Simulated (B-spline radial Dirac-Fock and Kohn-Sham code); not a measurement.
**Atomic SCF run for Ds**

ΔSCF core binding energies without Breit or QED terms, calculated with a radial finite-basis atomic code.

Input (task.json):

```json
{"items": [{"Z": 110, "q": 0, "cfg": [[1, 0, 2], [2, 0, 2], [2, 1, 6], [3, 0, 2], [3, 1, 6], [3, 2, 10], [4, 0, 2], [4, 1, 6], [4, 2, 10], [4, 3, 14], [5, 0, 2], [5, 1, 6], [5, 2, 10], [5, 3, 14], [6, 0, 2], [6, 1, 6], [6, 2, 9], [7, 0, 1]], "A": 282, "rrms": 6.0522, "do": "settings", "holes": ["K", "L3", "M5"],
  "settings": [{"rel": "dirac", "method": "hf", "nuc": "fermi", "radius_factor": 1.0, "rmax": 45.0, "h": 0.3, "order": 8, "points": 10, "c_factor": 1.0, "maxit": 60, "damp": 0.5, "ndamp": 3, "tol": 1e-08}]}]}
```

Command: `python xray2_run.py task.json out`

Ground-state iterations:

```
iter   energy (Ha)        error
   1   -45028.88700091  8.14e+00
   2   -45034.64718670  5.24e-01
   3   -45036.25597839  1.61e-01
   4   -45036.29205231  7.02e-02
   5   -45036.29602232  1.28e-02
   6   -45036.29636212  2.05e-03
   7   -45036.29638130  3.58e-04
   8   -45036.29638253  8.93e-05
   9   -45036.29638273  3.43e-05
  10   -45036.29638275  9.54e-07
```

The ground state converged in 10 iterations, with total energy -45036.29638 Ha, virial ratio 1.71575 and highest orbital energy -9.01 eV. ΔSCF binding energies: K (1s) 183100.9 eV, L3 (2p3/2) 26197.7 eV, M5 (3d5/2) 5891.4 eV.
